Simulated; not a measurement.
Reactions of AlH₆NSeSi, SMILES `N[SiH2][AlH][SeH]`.

Gas-phase electronic energies from the program, PBE0-D4/def2-TZVP geometries. CBS: MP2 limit from def2 TZ/QZ plus the TZ coupled-cluster correction, frozen cores. This one scheme is used for every species. Functionals use def2-TZVPP. def2 core potentials past Kr. For Ga, In, Se outer-core shells are correlated without core-valence functions, which leaves a few kJ/mol of doubt a bond. Scalar relativity is left out up to krypton. Each species was taken in one conformer, which may not be the lowest. Close contacts that the SMILES don't draw, and that count in the energies: S···Al 2.50 Å in `N[SiH2][AlH][SiH2]S`.

```json
{"reaction": "`N[SiH2][AlH][SeH]` + `BO` → `BO[SiH2]N` + `[AlH2][SeH]`", "PBE0-D4 (kJ/mol)": "-92", "CCSD(T)/CBS(def2) (kJ/mol)": "-111"}
{"reaction": "`N[SiH2][AlH][SeH]` + `[OH][GaH2]` → `[OH][GaH][SeH]` + `N[SiH2][AlH2]`", "PBE0-D4 (kJ/mol)": "25", "CCSD(T)/CBS(def2) (kJ/mol)": "23"}
{"reaction": "`N[SiH2][AlH][SeH]` + `[SiH3]S` → `N[SiH2][AlH][SiH2]S` + H₂Se", "PBE0-D4 (kJ/mol)": "90", "CCSD(T)/CBS(def2) (kJ/mol)": "106"}
{"reaction": "`N[SiH2][AlH][SeH]` + `N[SiH](O)O` → `N[SiH2]O[SiH](N)O` + `[AlH2][SeH]`", "PBE0-D4 (kJ/mol)": "-120", "CCSD(T)/CBS(def2) (kJ/mol)": "-136"}
{"reaction": "`N[SiH2][AlH][SeH]` → `[NH2][AlH][SeH]` + `[SiH2]`", "PBE0-D4 (kJ/mol)": "204", "CCSD(T)/CBS(def2) (kJ/mol)": "179"}
{"reaction": "`N[SiH2][AlH][SeH]` + `N[SiH](S)Cl` → `N[SiH2]S[SiH](N)Cl` + `[AlH2][SeH]`", "PBE0-D4 (kJ/mol)": "-78", "CCSD(T)/CBS(def2) (kJ/mol)": "-84"}
{"reaction": "`N[SiH2][AlH][SeH]` + H₂ → `[AlH2][SeH]` + `N[SiH3]`", "PBE0-D4 (kJ/mol)": "-13", "CCSD(T)/CBS(def2) (kJ/mol)": "-23"}
{"reaction": "`N[SiH2][AlH][SeH]` → `[AlH2][SeH]` + `N[SiH]`", "PBE0-D4 (kJ/mol)": "166", "CCSD(T)/CBS(def2) (kJ/mol)": "149"}
{"reaction": "`N[SiH2][AlH][SeH]` + `C[SiH2]O` → `C[SiH2]O[SiH2]N` + `[AlH2][SeH]`", "PBE0-D4 (kJ/mol)": "-118", "CCSD(T)/CBS(def2) (kJ/mol)": "-136"}
{"reaction": "`N[SiH2][AlH][SeH]` + `[Cl][InH2]` → `[Cl][InH][SeH]` + `N[SiH2][AlH2]`", "PBE0-D4 (kJ/mol)": "22", "CCSD(T)/CBS(def2) (kJ/mol)": "16"}
```

Largest T1 diagnostic: 0.015, for `N[SiH]`.

Wall times of runs on species here (2 to 14 atoms): PBE0-D4/def2-TZVPP single point (23 runs), 0.05 to 4.3 s each on 2 to 4 threads, plus one NVIDIA H100 GPU for 2 of the runs; CCSD(T)/def2-TZVPP single point (23 runs), 0.1 s to 12 min each on 2 to 4 threads, plus one NVIDIA H100 GPU for 3 of the runs; PBE0-D4/def2-TZVP relaxation (23 runs), 0.15 s to 2.2 min each on 2 to 4 threads, plus one NVIDIA H100 GPU for 2 of the runs; PBE0-D4/def2-TZVP vibrational analysis (19 runs), 0.15 s to 3.9 min each on 2 to 4 threads. They ran on various AMD EPYC and Arm Neoverse processors (where recorded). Some hosts and some GPUs were shared, and the program was a development build.
